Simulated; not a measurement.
Reactions of CH5BSSi (`BC1[SiH2]S1`).

Isolated molecules relaxed with PBE0-D4/def2-TZVP; ΔE leaves out vibrations. CCSD(T)/CBS is the MP2 limit (def2-TZVPP, def2-QZVPP) plus CCSD(T) − MP2 in def2-TZVPP, frozen cores. This one scheme is used for every species. DFT in def2-TZVPP. For As, Ge outer-core shells are correlated without core-valence functions, which leaves a few kJ/mol of doubt a bond. Scalar relativity is left out up to krypton. One conformer a species, not always the lowest.

| reaction | B2PLYP (kcal/mol) | ωB97X-V (kcal/mol) | PBE-D4 (kcal/mol) | HF/CBS(def2) (kcal/mol) | CCSD(T)/CBS(def2) (kcal/mol) |
| --- | --- | --- | --- | --- | --- |
| `BC1[SiH2]S1` + `CC(C)N` → `BNC(C)C` + `C1[SiH2]S1` | -28.5 | -27.8 | -27.1 | -29.1 | -27.2 |
| `BC1[SiH2]S1` + `CCN[SiH2]Cl` → `BN(CC)[SiH2]Cl` + `C1[SiH2]S1` | -23.1 | -22.8 | -21.3 | -23.6 | -22.9 |
| `BC1[SiH2]S1` + `CNCN` → `BN(C)CN` + `C1[SiH2]S1` | -28.3 | -27.6 | -27.2 | -27.2 | -27.6 |
| `BC1[SiH2]S1` + `[OH][GeH3]` → `B[O][GeH3]` + `C1[SiH2]S1` | -26.5 | -25.8 | -23.2 | -30.1 | -24.9 |
| `BC1[SiH2]S1` + `[AsH3]` → `B[AsH2]` + `C1[SiH2]S1` | 4.3 | 4.4 | 5.3 | 2.3 | 4.1 |
| `BC1[SiH2]S1` + `CBNC` → `BN(C)BC` + `C1[SiH2]S1` | -14.5 | -14.7 | -11.9 | -17.3 | -14.6 |
| `BC1[SiH2]S1` + H–F → `FC1[SiH2]S1` + BH₃ | 32.7 | 31.4 | 34.1 | 27.5 | 36.2 |

Largest T1 diagnostic: 0.014, for `B[AsH2]`.

Wall-clock times of runs on species here (2 to 15 atoms): PBE-D4/def2-TZVPP single point (17 runs), 0.2 to 3.9 s each on 2 to 4 threads, plus one NVIDIA H100 GPU for one of the runs; PBE0-D4/def2-TZVP vibrational analysis (14 runs), 1.2 s to 3.1 min each on 2 to 4 threads. They ran on various AMD EPYC, Arm Neoverse and Intel Xeon processors (where recorded). Some hosts and some GPUs were shared, so the times are rough. The program was a development build.
